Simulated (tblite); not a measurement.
C₄H₉FOSi.
Z-matrix (Å and degrees, GFN2-xTB geometry), rows numbered from 1:
```
F 
Si  1  1.6222
C   2  1.8966  1  107.75
C   3  1.5346  2  109.53  1   -78.16
O   4  1.4086  3  113.71  2   -54.09
C   5  1.4085  4  114.50  3    74.32
C   6  1.5347  5  113.82  4   -73.82
H   2  1.4534  1  104.68  3   124.04
H   3  1.0897  2  110.43  1   162.45
H   3  1.0895  2  112.32  1    42.65
H   4  1.0939  3  110.26  2  -171.75
H   4  1.1010  3  109.53  2    69.01
H   6  1.1010  5  109.68  4    49.23
H   6  1.0939  5  105.00  4   165.56
H   7  1.0895  2  110.32  1  -162.02
H   7  1.0895  2  112.23  1   -42.41
```

Computed with GFN2-xTB (tblite): harmonic, unscaled wavenumbers at the GFN2-xTB geometry, gas phase. Against measured fundamentals such values can be off by several per cent, at times by over 20. Modes of hydrogen on silicon can be 10 to 20 % off. One conformer, not necessarily the lowest.

Harmonic wavenumbers (cm⁻¹): 78.2, 144.2, 181.7, 224.0, 341.8, 390.9, 402.3, 543.8, 587.7, 613.4, 680.5, 699.3, 779.1, 799.1, 831.1, 894.2, 952.9, 988.8, 1006.7, 1053.2, 1096.8, 1148.8, 1157.2, 1197.5, 1253.4, 1292.4, 1309.2, 1339.8, 1350.5, 1457.1, 1460.0, 1470.6, 1475.6, 2343.2, 2859.2, 2859.4, 2952.6, 2953.4, 2993.5, 2994.5, 3003.2, 3004.9.

A = 3199, B = 1913, C = 1500 MHz; mass 120.041 u (most abundant isotopes); point group Cs, symmetry number 1.

Q: Zero-point energy?

A: ½Σν̃ = 27583 cm⁻¹ = 329.96 kJ/mol.

Q: Entropy at 400 K, 1 bar (ideal gas, RRHO, classical rotation)?

A: Translation 174.68, rotation 120.61, vibration 107.66: S = 402.9 J/(mol K).

Q: And Cp and H(400 K) − H(0)?

A: Cp = 166.90 J/(mol K), of which vibrations give 133.64 (their classical limit is 42 R = 349.2); H(400 K) − H(0) = 37.87 kJ/mol without the zero-point energy, 24.57 from vibrations.

Q: Blend soft modes into free rotors: weight 1/[1 + (100 cm⁻¹/ν̃)⁴] for the oscillator and the rest for a rotor with moment μB/(μ + B), μ = h/(8π²ν), B = 10⁻⁴⁴ kg m². What vibrational entropy results?

A: 103.72 J/(mol K) in place of 107.66, which changes −T·S at 400 K by +1.57 kJ/mol.

Q: How do the functions run with temperature in this model?

A: 
| T (K) | S (J/(mol K)) | Cp (J/(mol K)) | H − H(0) (kJ/mol) | G − H(0) (kJ/mol) | ln q(vib) |
| --- | --- | --- | --- | --- | --- |
| 150 | 292.0 | 74.9 | 7.72 | -36.09 | 1.34 |
| 250 | 338.4 | 110.8 | 16.95 | -67.66 | 2.91 |
| 298.15 | 359.6 | 129.5 | 22.74 | -84.46 | 3.73 |
| 600 | 482.1 | 223.6 | 77.30 | -211.96 | 9.35 |
| 900 | 583.8 | 276.9 | 153.09 | -372.34 | 15.00 |

q(vib) and H(0) count from the zero-point level.

Q: What must be added to the electronic energy to get the Gibbs energy at 400 K and 1 bar?

A: ZPE + [H(400 K) − H(0)] − T·S = 329.96 + 37.87 − 161.18 = 206.65 kJ/mol.

Q: Which modes carry the vibrational entropy at 400 K?

A: 78.2 cm⁻¹: 18.89; 144.2 cm⁻¹: 13.87; 181.7 cm⁻¹: 12.00; 224.0 cm⁻¹: 10.33; 341.8 cm⁻¹: 7.10; 390.9 cm⁻¹: 6.13 J/(mol K); the other 36 give 39.34 together.

Hindered rotation and anharmonicity are outside this model. Other conformers, if any are populated, would add a mixing term that is left out.

Time: 0.81 s. Hardware: one thread of an Arm Neoverse N1 (shared host). This covers the Hessian and the dipole derivatives.
